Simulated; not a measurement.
All-electron atom: Tc II in [Kr] 4d3 5s1 5d2 (not the ground configuration). Calculated with a radial shooting solver on a logarithmic mesh with Libxc functionals: scalar-relativistic Kohn-Sham, TASK exchange with Perdew-Wang LDA correlation, spin-polarised, spherical densities, finite nucleus; open shells are filled with parallel spins first (spin-orbit coupling, left out, can overturn this in heavy ions); meta-GGA in the generalised Kohn-Sham scheme; Fermi nuclear charge, rms radius 4.4112 fm.

Normalised radial functions P(r) = r R(r), r in bohr:

```
   r/bohr * 4p down (the largest magnitude, 1.07, reaches the edge; | marks zero)
 0.002467                             *
 0.003344                             *
 0.004496                             *
 0.006093                             *
 0.008258                             |*
   0.0111                             |*
  0.01505                             | *
  0.02039                             |  *
  0.02742                             |   *
  0.03716                             |     *
  0.05036                             |       *
  0.06771                             |        *
  0.09176                             |        *
   0.1244                             |    *
   0.1672                           * |
   0.2266                   *         |
   0.3071               *             |
   0.4129                    *        |
   0.5596                             |     *
   0.7523                             |                    *
     1.02                             |                          *
    1.382                             |                    *
    1.858                             |          *
    2.518                             |  *
    3.412                             |*
    4.588                             *
    6.218                             *
    8.427                             *
    11.33                             *
    15.35                             *
```

4p down: eigenvalue -67.486 eV, 2 radial nodes at r = 0.155, 0.504 bohr, <r> = 1.14 bohr, 90 % of the charge inside 1.68 bohr.

The calculation behind this took 0.24 s on one thread (processor not recorded).
